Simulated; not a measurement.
Species: C$_{2}$H$_{2}$BrF, charge 0, singlet. C2H2BrF ((Z)-1-bromo-2-fluoroethene, SMILES C(/F)=C/Br).
B3LYP-D3(BJ)/def2-TZVP minimum from the program:
```
C
C 1 1.3202
F 2 1.3367 1 123.42
H 1 1.0778 2 120.85 3 -180.00
H 2 1.0822 1 123.40 4 0.00
Br 1 1.8843 4 115.40 2 -180.00
```

Wanted: atomisation energy (electronic, to ground-state atoms), in kcal/mol. Radicals and triplets start from unrestricted determinants; spin-orbit coupling is neglected. Correlated methods leave the cores frozen (noble-gas shells, and filled d and f shells in the p block). No relativity. CBS(X,Y): correlation extrapolated as X^-3, Hartree-Fock from the larger set (Q,5: extrapolated as (X+1)exp(-9√X)). A bracket is a step between two methods taken in the basis named. For partners of very few electrons the exact lower level stands in for a higher one. Spin-orbit terms, left out, reach several kcal/mol for Br and I, and more for heavier atoms.

CCSD(T)/CBS(cc-pVQZ,cc-pV5Z) + [CCSDT(Q) - CCSD(T)]/cc-pVDZ gives 536.7 kcal/mol.

How far off this value is PBE/def2-TZVPD, in which direction, and which of these levels come nearer: B3LYP/def2-TZVPD, PBE0/def2-TZVPD, wB97M-V/def2-TZVPD, CCSD(T)/CBS(cc-pVQZ,cc-pV5Z)?

PBE gives 559.4 kcal/mol, 22.7 kcal/mol above it. Differences of the others: B3LYP/def2-TZVPD -4.5; PBE0/def2-TZVPD 5.1; wB97M-V/def2-TZVPD 0.7; CCSD(T)/CBS(cc-pVQZ,cc-pV5Z) -0.7 kcal/mol. Nearer than PBE: B3LYP/def2-TZVPD, PBE0/def2-TZVPD, wB97M-V/def2-TZVPD, CCSD(T)/CBS(cc-pVQZ,cc-pV5Z).
